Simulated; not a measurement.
Values are calculated unless marked as measured or tabulated.
Valence configurations of Po III. Level of theory: non-relativistic Kohn-Sham, LDA (Slater exchange, Perdew-Wang correlation), spin-unpolarised, spherical densities, point nucleus; relativity is left out, which matters for an element this heavy (a radial shooting solver on a logarithmic mesh with Libxc functionals). Energies are relative to [Hg] 6p2; eigenvalues in eV.

valence                     E (eV)    e(4f)    e(5d)    e(6p)    e(6s)
[Hg] 6p2                     0.000  -214.21  -55.622  -21.243  -29.752
[Xe] 4f14 5d10 6s1 6p3       8.560  -215.34  -56.659  -21.760  -30.372
[Xe] 4f14 5d9.5 6s2 6p2.5   17.667  -217.85  -58.316  -22.026  -30.793
[Xe] 4f14 5d9 6s2 6p3       36.291  -221.50  -60.990  -22.787  -31.808
[Xe] 4f14 5d8.5 6s2 6p3.5   55.870  -225.16  -63.644  -23.530  -32.799
[Xe] 4f14 5d8 6s2 6p4       76.404  -228.83  -66.280  -24.257  -33.769
[Xe] 4f14 5d7.5 6s2 6p4.5   97.893  -232.51  -68.901  -24.969  -34.719
[Xe] 4f13.5 5d10 6s2 6p2.5  99.068  -225.45  -59.375  -22.119  -30.934
[Xe] 4f14 5d7.5 6s1 6p5.5   107.69  -233.53  -69.806  -25.407  -35.244
[Xe] 4f13 5d10 6s2 6p3      203.36  -236.85  -63.169  -22.980  -32.098

NIST lists [Hg] 6p2 as the ground configuration; this level of theory agrees among the configurations tried. The energies are those of spherical spin-averaged densities, not of single terms. Relativity is left out, which favours d and f over s occupation in heavy atoms.

Cost: 10 timed runs behind this took 0.11 to 0.12 s of wall time each (median 0.12 s), on one thread (processor not recorded).
